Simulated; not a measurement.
Ta4+, configuration [Xe] 4f14 5d1 (the NIST ground configuration). Calculated with a radial shooting solver on a logarithmic mesh with Libxc functionals: scalar-relativistic Kohn-Sham, XLYP, spin-polarised, spherical densities, finite nucleus; open shells are filled with parallel spins first (spin-orbit coupling, left out, can overturn this in heavy ions); Fermi nuclear charge, rms radius 5.3507 fm.

Unscreened Slater integrals over Kohn-Sham orbitals (eV). They are taken over the spin-up orbitals.

integral,value
"F0(5d,5d)",14.073
"F2(5d,5d)",7.4416
"F4(5d,5d)",4.9507
"F0(5d,4f)",17.934
"F2(5d,4f)",4.3546
"F4(5d,4f)",2.0874
"G1(5d,4f)",1.7953
"G3(5d,4f)",1.5358
"G5(5d,4f)",1.1895
"F0(5d,5p)",16.014
"F2(5d,5p)",7.9235
"G1(5d,5p)",9.4168
"G3(5d,5p)",5.8359
"F0(5d,5s)",16.657
"G2(5d,5s)",6.0253
"F0(4f,4f)",39.606
"F2(4f,4f)",18.970
"F4(4f,4f)",11.931
"F6(4f,4f)",8.5917
"F0(4f,5p)",23.542
"F2(4f,5p)",7.6624
"G2(4f,5p)",3.5451
"G4(4f,5p)",2.8242
"F0(4f,5s)",26.481
"G3(4f,5s)",4.3663
"F0(5p,5p)",19.360
"F2(5p,5p)",10.473
"F0(5p,5s)",20.680
"G1(5p,5s)",13.822
"F0(5s,5s)",22.407

Derived for the open shells (J is the average intra-shell exchange parameter used in DFT+U). 5d: Racah B = F2/49 - 5 F4/441 = 0.09574 eV, C = 35 F4/441 = 0.3929 eV, C/B = 4.10, F4/F2 = 0.665, J = (F2 + F4)/14 = 0.8852 eV.

The run behind this took 0.41 s of wall time on one thread (processor not recorded).
